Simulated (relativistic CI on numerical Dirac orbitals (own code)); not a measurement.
# Bk XIX: sensitivity of the levels to the model

Base calculation: Dirac-Coulomb-Breit CI, separate exchange-only KLI orbitals for each configuration, model QED, unscaled Slater integrals.

CI space (outside the closed core [Xe] 4f14): 5d¹⁰6s, 5d¹⁰5f, 5d¹⁰6p, 5d¹⁰6d, 5d⁹6s5f, 5d¹⁰6f, 5d⁹6s², 5d¹⁰6g, 5d¹⁰7s, 5d¹⁰5g, 5d⁹6s5g. Double excitations out of closed p, d and f shells are left out; levels of such configurations are missing from the list, as are those of other unlisted configurations, and high levels can miss mixing partners.

The lowest level and the first level of each name with at least 55 % of one term (blank where a level has no safe partner in the second run):

| Level | Base (cm⁻¹) | Shift (cm⁻¹) |
| --- | --- | --- |
| 5d¹⁰6s ²S1/2 | 0 | 0 |
| 5d¹⁰5f ²F°5/2 | 186482 | +33 |
| 5d¹⁰5f ²F°7/2 | 205343 | +37 |
| 5d¹⁰6p ²P°1/2 | 236339 | +1209 |
| 5d¹⁰6p ²P°3/2 | 447967 | +1089 |
| 5d¹⁰6d ²D3/2 | 814545 | +104 |
| 5d¹⁰6d ²D5/2 | 849961 | +226 |
| 5d⁹6s² ²D5/2 | 895445 | -104 |
| 5d⁹6s² ²D3/2 | 1001434 | -58 |
| 5d⁹6s5f ⁴P°1/2 | 1013198 | +5335 |
| 5d⁹6s5f ⁴P°3/2 | 1024423 | +4627 |
| 5d⁹6s5f ²P°1/2 | 1037781 | +2919 |
| 5d⁹6s5f ⁴H°11/2 | 1047848 | +2031 |
| 5d⁹6s5f ⁴H°13/2 | 1054309 | +2965 |
| 5d⁹6s5f ²H°11/2 | 1072252 | +1002 |
| 5d⁹6s5f ⁴G°11/2 | 1086318 | -217 |
| 5d⁹6s5f ²G°9/2 | 1100049 | -1551 |
| 5d⁹6s5f ⁴D°1/2 | 1109535 | +1052 |
| 5d¹⁰7s ²S1/2 | 1142171 | 0 |
| 5d⁹6s5f ⁴H°7/2 | 1148763 | +1970 |
| 5d¹⁰5g ²G9/2 | 1160001 | +35 |
| 5d¹⁰5g ²G7/2 | 1160650 | +33 |

At this charge transitions that keep the count of f electrons are usually good to a few per cent. Levels that differ in their count of f electrons can be misplaced by several ten thousand cm⁻¹, since the correlation energy of f electrons is missing or only estimated; rates across such gaps can be off by orders of magnitude.

One thing was changed in a second run, which moved the levels as shown. Which?
A. non-relativistic limit
B. configuration mixing switched off
C. valence Slater integrals scaled by 0.9
D. Breit term removed
E. QED terms removed

C. Valence Slater integrals scaled by 0.9. Scaling acts on the splittings between terms and on the mixing, and leaves the fine structure of pure LS terms nearly alone; in jj coupling it moves the levels of one term differently.

LS names give the leading component of a level, which can be under half, so a name can repeat, a term be missing and a line seem to break the LS rules.

Cost: of two timed runs behind this, the shorter took 0.77 s of wall time and the longer 0.78 s, on one thread of Intel Xeon 6975P-C (Granite Rapids). The hosts were shared with other jobs, which can slow a run.
